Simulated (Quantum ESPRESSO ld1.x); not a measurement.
ld1.x (Quantum ESPRESSO 7.5) input

```
 &input
    zed=96.0,
    iswitch=1,
    rel=2,
    dft='REVPBE',
    config='[Rn] 5f6',
    rel_dist='energy',
    verbosity='high',
    lsmall=.true.,
    prefix='ld1',
    max_out_wfc=37,
    file_charge='ld1.rho',
 /
```

Command: `OMP_NUM_THREADS=1 ld1.x < ld1.in > ld1.out`

It prints (banner and zero overlaps left out):

```
     Program LD1 v.7.5 starts

     --------------------------- All-electron run ----------------------------

     dirac relativistic calculation

     atomic number is 96.00
     dft =REVPBE   lsd =0 sic =0 latt =0  beta=0.20 tr2=1.0E-14
     Exchange-correlation= REVPBE
                           (   1   4   4   4   0   0   0)
     mesh =2147 r(mesh) =  99.84828 a.u. xmin = -8.00 dx = 0.00800
     1 Ry =  13.60569312 eV, c = 137.03599908

     n l j   nl                  e(Ry)          e(Ha)          e(eV)
     Spin orbit split results
     1 0 0.5 1S 1( 2.00)   -9458.203091050   -4729.101545525-128685.4087518
     2 0 0.5 2S 1( 2.00)   -1797.986095348    -898.993047674 -24462.8470527
     2 1 0.5 2P 1( 2.00)   -1735.322717456    -867.661358728 -23610.2683631
     2 1 1.5 2P 1( 4.00)   -1386.619011629    -693.309505814 -18865.9127507
     3 0 0.5 3S 1( 2.00)    -462.414364436    -231.207182218  -6291.4679382
     3 1 0.5 3P 1( 2.00)    -434.093249864    -217.046624932  -5906.1395444
     3 1 1.5 3P 1( 4.00)    -352.835231738    -176.417615869  -4800.5678860
     4 0 0.5 4S 1( 2.00)    -123.124307451     -61.562153726  -1675.1915432
     4 1 0.5 4P 1( 2.00)    -110.235055902     -55.117527951  -1499.8243420
     4 1 1.5 4P 1( 4.00)     -88.593559436     -44.296779718  -1205.3767824
     3 2 1.5 3D 1( 4.00)    -309.090036195    -154.545018098  -4205.3841798
     3 2 2.5 3D 1( 6.00)    -293.035850933    -146.517925467  -3986.9558618
     5 0 0.5 5S 1( 2.00)     -30.322432483     -15.161216242   -412.5577111
     5 1 0.5 5P 1( 2.00)     -25.165972439     -12.582986220   -342.4004982
     5 1 1.5 5P 1( 4.00)     -19.775901108      -9.887950554   -269.0648417
     4 2 1.5 4D 1( 4.00)     -68.416734457     -34.208367228   -930.8570935
     4 2 2.5 4D 1( 6.00)     -64.500837233     -32.250418617   -877.5785976
     6 0 0.5 6S 1( 2.00)      -6.919378210      -3.459689105    -94.1429365
     5 2 1.5 5D 1( 4.00)     -12.269554043      -6.134777021   -166.9357871
     5 2 2.5 5D 1( 6.00)     -11.462447671      -5.731223835   -155.9545454
     4 3 2.5 4F 1( 6.00)     -37.938892670     -18.969446335   -516.1849311
     4 3 3.5 4F 1( 8.00)     -36.881547944     -18.440773972   -501.7990232
     6 1 0.5 6P 1( 2.00)      -5.349511560      -2.674755780    -72.7838126
     6 1 1.5 6P 1( 4.00)      -4.391539848      -2.195769924    -59.7499435
     5 3 2.5 5F 1( 6.00)      -3.398175338      -1.699087669    -46.2345308
     5 3 3.5 5F 1( 0.00)      -3.286627892      -1.643313946    -44.7168505
     Averaged results
     1 0     1S 1( 2.00)   -9458.203091050   -4729.101545525-128685.4087518
     2 0     2S 1( 2.00)   -1797.986095348    -898.993047674 -24462.8470527
     2 1     2P 1( 6.00)   -1502.853580238    -751.426790119 -20447.3646215
     3 0     3S 1( 2.00)    -462.414364436    -231.207182218  -6291.4679382
     3 1     3P 1( 6.00)    -379.921237780    -189.960618890  -5169.0917721
     4 0     4S 1( 2.00)    -123.124307451     -61.562153726  -1675.1915432
     4 1     4P 1( 6.00)     -95.807391591     -47.903695796  -1303.5259689
     3 2     3D 1(10.00)    -299.457525038    -149.728762519  -4074.3271890
     5 0     5S 1( 2.00)     -30.322432483     -15.161216242   -412.5577111
     5 1     5P 1( 6.00)     -21.572591552     -10.786295776   -293.5100605
     4 2     4D 1(10.00)     -66.067196122     -33.033598061   -898.8899959
     6 0     6S 1( 2.00)      -6.919378210      -3.459689105    -94.1429365
     5 2     5D 1(10.00)     -11.785290220      -5.892645110   -160.3470421
     4 3     4F 1(14.00)     -37.334695684     -18.667347842   -507.9644123
     6 1     6P 1( 6.00)      -4.710863752      -2.355431876    -64.0945666
     5 3     5F 1( 6.00)      -3.334433940      -1.667216970    -45.3672849

     final scf error:  6.5E-15 reached in  34 iterations

     Etot =  -62728.719065 Ry,  -31364.359533 Ha, -853467.701599 eV

     Ekin =   79008.505483 Ry,   39504.252741 Ha, 1074965.479703 eV
     Encl = -163645.550949 Ry,  -81822.775475 Ha,-2226511.147161 eV
     Eh   =   22944.120308 Ry,   11472.060154 Ha,  312170.659892 eV
     Exc  =   -1035.793907 Ry,    -517.896953 Ha,  -14092.694034 eV

     normalization and overlap integrals

     s(1S/1S) =  1.000000  <r> =   0.0128  <r2> =    0.0002  r(max) =   0.0075
     LC norm =  0.85867418 + SC norm =  0.14132582 =  1.00000000
     s(2S/2S) =  1.000000  <r> =   0.0528  <r2> =    0.0034  r(max) =   0.0450
     LC norm =  0.96642179 + SC norm =  0.03357821 =  1.00000000
     s(2P/2P) =  1.000000  <r> =   0.0425  <r2> =    0.0023  r(max) =   0.0327
     LC norm =  0.96631447 + SC norm =  0.03368553 =  1.00000000
     s(2P/2P) =  1.000000  <r> =   0.0533  <r2> =    0.0035  r(max) =   0.0416
     LC norm =  0.97206108 + SC norm =  0.02793892 =  1.00000000
     s(3S/3S) =  1.000000  <r> =   0.1378  <r2> =    0.0219  r(max) =   0.1284
     LC norm =  0.98840761 + SC norm =  0.01159239 =  1.00000000
     s(3P/3P) =  1.000000  <r> =   0.1292  <r2> =    0.0196  r(max) =   0.1186
     LC norm =  0.98846104 + SC norm =  0.01153896 =  1.00000000
     s(3P/3P) =  1.000000  <r> =   0.1486  <r2> =    0.0257  r(max) =   0.1369
     LC norm =  0.99015574 + SC norm =  0.00984426 =  1.00000000
     s(4S/4S) =  1.000000  <r> =   0.2984  <r2> =    0.1007  r(max) =   0.2858
     LC norm =  0.99572374 + SC norm =  0.00427626 =  1.00000000
     s(4P/4P) =  1.000000  <r> =   0.2961  <r2> =    0.1000  r(max) =   0.2813
     LC norm =  0.99583104 + SC norm =  0.00416896 =  1.00000000
     s(4P/4P) =  1.000000  <r> =   0.3337  <r2> =    0.1265  r(max) =   0.3172
     LC norm =  0.99648167 + SC norm =  0.00351833 =  1.00000000
     s(3D/3D) =  1.000000  <r> =   0.1278  <r2> =    0.0192  r(max) =   0.1060
     LC norm =  0.99026152 + SC norm =  0.00973848 =  1.00000000
     s(3D/3D) =  1.000000  <r> =   0.1334  <r2> =    0.0208  r(max) =   0.1103
     LC norm =  0.99067250 + SC norm =  0.00932750 =  1.00000000
     s(5S/5S) =  1.000000  <r> =   0.6134  <r2> =    0.4208  r(max) =   0.5872
     LC norm =  0.99856654 + SC norm =  0.00143346 =  1.00000000
     s(5P/5P) =  1.000000  <r> =   0.6350  <r2> =    0.4528  r(max) =   0.6015
     LC norm =  0.99866754 + SC norm =  0.00133246 =  1.00000000
     s(5P/5P) =  1.000000  <r> =   0.7142  <r2> =    0.5725  r(max) =   0.6728
     LC norm =  0.99890087 + SC norm =  0.00109913 =  1.00000000
     s(4D/4D) =  1.000000  <r> =   0.3287  <r2> =    0.1244  r(max) =   0.3047
     LC norm =  0.99669582 + SC norm =  0.00330418 =  1.00000000
     s(4D/4D) =  1.000000  <r> =   0.3397  <r2> =    0.1327  r(max) =   0.3146
     LC norm =  0.99684925 + SC norm =  0.00315075 =  1.00000000
     s(6S/6S) =  1.000000  <r> =   1.3253  <r2> =    1.9569  r(max) =   1.2259
     LC norm =  0.99963426 + SC norm =  0.00036574 =  1.00000000
     s(5D/5D) =  1.000000  <r> =   0.7879  <r2> =    0.7045  r(max) =   0.7172
     LC norm =  0.99910367 + SC norm =  0.00089633 =  1.00000000
     s(5D/5D) =  1.000000  <r> =   0.8151  <r2> =    0.7539  r(max) =   0.7406
     LC norm =  0.99915461 + SC norm =  0.00084539 =  1.00000000
     s(4F/4F) =  1.000000  <r> =   0.3250  <r2> =    0.1232  r(max) =   0.2639
     LC norm =  0.99719100 + SC norm =  0.00280900 =  1.00000000
     s(4F/4F) =  1.000000  <r> =   0.3303  <r2> =    0.1271  r(max) =   0.2681
     LC norm =  0.99725415 + SC norm =  0.00274585 =  1.00000000
     s(6P/6P) =  1.000000  <r> =   1.4569  <r2> =    2.3735  r(max) =   1.3280
     LC norm =  0.99969888 + SC norm =  0.00030112 =  1.00000000
     s(6P/6P) =  1.000000  <r> =   1.6637  <r2> =    3.0916  r(max) =   1.5093
     LC norm =  0.99976766 + SC norm =  0.00023234 =  1.00000000
     s(5F/5F) =  1.000000  <r> =   1.1405  <r2> =    1.5486  r(max) =   0.9045
     LC norm =  0.99954903 + SC norm =  0.00045097 =  1.00000000
     s(5F/5F) =  1.000000  <r> =   1.1664  <r2> =    1.6212  r(max) =   0.9191
     LC norm =  0.99956697 + SC norm =  0.00043303 =  1.00000000

     LC charge = 91.16504572 + SC charge =  0.83495428 = 92.00000000

     ------------------------ End of All-electron run ------------------------
```

Run on one thread of a shared host, so times are rough (Intel(R) Xeon(R) Processor @ 2.60GHz): 0.95 s of CPU time, 1 s wall, 34 iterations on 2147 mesh points.
